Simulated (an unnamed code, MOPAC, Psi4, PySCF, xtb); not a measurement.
Lewis adduct: BGeH5 (SMILES [BH2][GeH3]) (first 7 atoms) with H2O (SMILES O); geometry from B3LYP-D3(BJ)/def2-TZVP, rigid monomers moved along the line of their centres of mass till B1···O8 is 2.93 Å.
(charge 0, multiplicity 1):
```xyz
10

B      1.223     0.288     0.802
Ge    -0.619    -0.018    -0.129
H      2.033    -0.566     0.588
H      1.627     1.413     0.764
H     -0.564     0.027    -1.670
H     -1.246    -1.397     0.237
H     -1.707     1.010     0.294
O      1.548     0.102     3.703
H      1.177    -0.775     3.878
H      0.913     0.756     4.024
```

```
level                                                     interaction energy (meV)  minus MP2/CBS(aug-cc-pVDZ, aug-cc-pVTZ) + ΔCCSD(T)/aug-cc-pVDZ  cost
--------------------------------------------------------  ------------------------  --------------------------------------------------------------  ----
AM1                                                                          -30.5                                                           180.1     -
PM3                                                                          -52.1                                                           158.4     -
PM6                                                                          -87.0                                                           123.5     -
PM7                                                                          -87.0                                                           123.5     -
GFN1-xTB                                                                    -193.7                                                            16.8     -
GFN2-xTB                                                                    -110.9                                                            99.6     -
HF/STO-3G (no counterpoise)                                                 -147.4                                                            63.1     -
HF/3-21G (no counterpoise)                                                  -390.3                                                          -179.8     -
HF/6-31G*                                                                   -174.3                                                            36.3     -
HF/6-31G* (no counterpoise)                                                 -226.2                                                           -15.6     -
HF/aug-cc-pVDZ                                                              -151.4                                                            59.1     -
HF/aug-cc-pVTZ                                                              -146.2                                                            64.3     -
PBE/def2-TZVPPD                                                             -227.4                                                           -16.9    ×1
PBE-D3(BJ)/def2-TZVPPD                                                      -254.9                                                           -44.4    ×1
PBE-D4/def2-TZVPPD                                                          -254.7                                                           -44.2    ×1
BP86/6-31G* (no counterpoise)                                               -338.3                                                          -127.8     -
r2SCAN/def2-TZVPPD                                                          -241.5                                                           -31.0    ×2
r2SCAN-D3(BJ)/def2-TZVPPD                                                   -253.5                                                           -43.0    ×2
r2SCAN-D4/def2-TZVPPD                                                       -251.6                                                           -41.1    ×2
B3LYP/6-31G*                                                                -227.5                                                           -17.0     -
B3LYP/6-31G* (no counterpoise)                                              -319.7                                                          -109.2     -
B3LYP/def2-TZVPPD                                                           -180.6                                                            29.9    ×1
B3LYP-D3(BJ)/def2-TZVPPD                                                    -223.7                                                           -13.2    ×1
B3LYP-D4/def2-TZVPPD                                                        -221.7                                                           -11.2    ×1
PBE0/def2-TZVPPD                                                            -203.2                                                             7.3    ×1
PBE0-D3(BJ)/def2-TZVPPD                                                     -229.9                                                           -19.4    ×1
PBE0-D4/def2-TZVPPD                                                         -228.5                                                           -18.0    ×1
M06-2X/6-31G* (no counterpoise)                                             -327.0                                                          -116.5     -
wB97X-V/def2-TZVPPD                                                         -221.8                                                           -11.2    ×3
wB97M-V/def2-TZVPPD                                                         -223.6                                                           -13.1    ×3
MP2/6-31G*                                                                  -213.1                                                            -2.5     -
MP2/6-31G* (no counterpoise)                                                -308.9                                                           -98.4     -
MP2/aug-cc-pVDZ                                                             -208.3                                                             2.2     -
MP2/aug-cc-pVTZ                                                             -209.7                                                             0.9    ×1
MP2/CBS(aug-cc-pVDZ, aug-cc-pVTZ)                                           -212.4                                                            -1.9     -
SCS-MP2/aug-cc-pVTZ                                                         -193.6                                                            17.0     -
CCSD/aug-cc-pVDZ                                                            -196.1                                                            14.4     -
CCSD(T)/aug-cc-pVDZ                                                         -206.4                                                             4.2    ×5
MP2/CBS(aug-cc-pVDZ, aug-cc-pVTZ) + ΔCCSD(T)/aug-cc-pVDZ                    -210.5                                                             0.0    ×6
SAPT0/aug-cc-pVDZ                                                           -208.3                                                             2.2     -
```

 The comparison column counts from a level with limits of its own.

The rows run from -390.3 (HF/3-21G (no counterpoise)) to -30.5 meV (AM1). From aug-cc-pVDZ to aug-cc-pVTZ MP2 changes by -1.4. The dispersion term adds -27.5 in PBE-D3(BJ), -27.4 in PBE-D4, -12.0 in r2SCAN-D3(BJ). The 6 functionals in def2-TZVPPD without D3 or D4 span 60.9, from r2SCAN to B3LYP.

Interaction energies are E(AB) − E(A) − E(B) at the monomers' geometry in the complex; basis-set methods are counterpoise corrected. Rows marked so take none.

Cores are frozen in the correlated methods. Filled d and f shells under p-block atoms count as core. CBS: X⁻³ extrapolation of the correlation energy, Hartree–Fock from the larger set. Rows in 3-21G, 6-31G*, STO-3G carry no dispersion term and start afresh at each structure (6-31G* with six Cartesian d functions); the Pople sets are all-electron and without relativity. MP2/6-31G* freezes PySCF's default core, which leaves 3d correlated. The state reached by AM1, PM3, PM6, PM7 isn't checked; PM7 holds dispersion and hydrogen-bond terms.

Programs: unnamed code (Gaussian orbitals); MOPAC for AM1, PM3, PM6, PM7 (differences of heats of formation); Psi4 for SAPT; PySCF for 3-21G rows, 6-31G* rows, STO-3G rows, the dispersion terms; xtb for the GFN methods. Values without a source in brackets are computed.

Costs are rough ratios of core time to PBE/def2-TZVPPD (about 15 s over the structures, on one shared machine); a dash marks a level with no comparable run of its own.

The unnamed code is an electronic-structure program.
